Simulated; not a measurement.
Born–Oppenheimer molecular dynamics of ClH₅Sn (7 atoms, charge 0, multiplicity 1). It starts at the highest image of a converged band. Of that band: Neighbouring images differ by up to 1.3 eV, so the band resolves the path poorly. A vibrational analysis at the climbing image gives 2 clearly imaginary modes (1073i, 139i cm⁻¹): a point of higher order, so a lower path passes nearby.

All numbers below come from an electronic-structure code, RKS B3LYP-D4/def2-mTZVP.

- ensemble: NVE (velocity Verlet)
- time step: 0.5 fs
- steps asked: 200
- starting velocities drawn for: 100 K
- seed: 11390

First frame:

```xyz
7
Properties=species:S:1:pos:R:3
Sn -0.243 0.000 -0.227
Cl 0.010 0.000 2.732
H 1.444 0.000 0.001
H -0.798 1.450 -0.945
H -0.798 -1.450 -0.945
H -1.837 0.000 0.959
H -1.334 0.000 1.743
```

Problem. What does the run give?

Solution. All steps were run.

```json
{
 "steps done": "200",
 "time covered": "100 fs",
 "mean temperature over the second half": "1722 K",
 "spread of the potential energy over the second half": "13.3 meV per atom",
 "mean potential energy of the second half above the start": "-149.8 meV per atom"
}
```

The conserved energy stayed within 0.21 meV per atom of its start (net change 0.041 meV per atom), so the integration is sound. The kinetic energy rose, since the run started high on the potential surface and went downhill. It ends in pieces (ClH + H4Sn), so much of that is their flight and rotation, not heat. A run of 0.1 ps of so small a system gives no equilibrium averages. The orbitals stay closed-shell, which can raise the energy where a bond breaks towards radicals; this wasn't checked here.

Problem. What happens to the structure?

Solution. Between its relaxed ends the band would form Sn1–H6, Cl2–H7 and break Sn1–Cl2, H6–H7. These pairs go: Sn1–H6 1.99 → 1.73 Å, Cl2–H7 1.67 → 1.40 Å, Sn1–Cl2 2.97 → 4.34 Å, H6–H7 0.93 → 4.74 Å. In the last frame they stand as after the step (other bonds may differ from the relaxed reactants and products). It ends as ClH + H4Sn. Pairs count as bonded within 1.25 times the sum of covalent radii (0.12 Å more for H–H). The details hang on the random start.

Problem. How do temperature and energy run in time?

Solution. 
| time (fs) | T (K) | potential energy less start (eV) | conserved less start (meV/atom) |
| --- | --- | --- | --- |
| 0 | 100 | 0.000 | 0.00 |
| 5 | 24 | 0.050 | 0.05 |
| 10 | 89 | 0.007 | 0.01 |
| 15 | 157 | -0.037 | 0.05 |
| 20 | 430 | -0.214 | -0.09 |
| 25 | 687 | -0.380 | -0.15 |
| 30 | 860 | -0.492 | -0.01 |
| 35 | 934 | -0.538 | 0.12 |
| 40 | 1034 | -0.604 | 0.03 |
| 45 | 1272 | -0.758 | -0.09 |
| 50 | 1456 | -0.877 | -0.10 |
| 55 | 1591 | -0.964 | -0.09 |
| 60 | 1703 | -1.036 | -0.08 |
| 65 | 1581 | -0.957 | 0.05 |
| 70 | 1667 | -1.012 | 0.11 |
| 75 | 1768 | -1.078 | -0.04 |
| 80 | 1882 | -1.153 | -0.17 |
| 85 | 1917 | -1.176 | -0.19 |
| 90 | 1713 | -1.042 | 0.03 |
| 95 | 1803 | -1.100 | 0.10 |
| 100 | 1760 | -1.073 | 0.04 |

The run took 9.8 min on 1 thread of Arm Neoverse V1, with other jobs on the host, peak memory 0.14 GiB.
